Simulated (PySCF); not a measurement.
# Substituent chemical shifts

Parent skeleton `[SiH3:1][CH2:2][SiH3:3]`; one hydrogen on atom 1 is replaced by X. Hydrogens on one atom are averaged.

- NMR shieldings at PBE0/pcSseg-1/GIAO
- structure optimised with GFN2-xTB
- program: PySCF 2.14.0 with density-fitted response routines
- averaged over atoms made equivalent by symmetry, fast rotation or ring inversion, non-relativistic Hamiltonian, isolated molecule, one computed conformer

Chemical shifts δ = σref − σ; 29Si (σ = 349.16 ppm) and 13C (σ = 186.93 ppm) and 1H (σ = 31.72 ppm) against TMS, all at this level.

Parent (X = H): Si1 -72.1, C2 -15.9, Si3 -72.1, H(Si1) 3.99, H(C2) -0.21, H(Si3) 3.99 ppm. Effects are Δδ = δ(X) − δ(H), positive for deshielding.

Question: Give Δδ (ppm) for X = NH2, Ph, OCOCH3, ethynyl.

Answer: 
| X | SMILES | Si1 | C2 | Si3 | H(Si1) | H(C2) | H(Si3) |
| --- | --- | --- | --- | --- | --- | --- | --- |
| NH2 | N[SiH2]C[SiH3] | +39.4 | +5.5 | -3.0 | +1.05 | +0.07 | +0.07 |
| Ph | [SiH3]C[SiH2]c1ccccc1 | +25.7 | +0.4 | -0.8 | +0.95 | +0.33 | +0.17 |
| OCOCH3 | CC(=O)O[SiH2]C[SiH3] | +53.7 | +2.6 | -3.6 | +1.13 | +0.23 | +0.07 |
| ethynyl | C#C[SiH2]C[SiH3] | +6.2 | +4.8 | -1.9 | +0.60 | +0.09 | +0.09 |

Question: Which position responds most, and to which substituents?

Answer: Si1: from +6.2 ppm with ethynyl to +53.7 ppm with OCOCH3.

Run times: 5 timed runs behind this (PBE0/pcSseg-1 NMR shielding; inputs of 11 to 21 atoms) took 6.2 to 51 s of wall time each (median 22 s), on one thread of Arm Neoverse V2 or Intel Xeon Platinum 8488C (where recorded). Some hosts were shared with other jobs, which can slow a run.
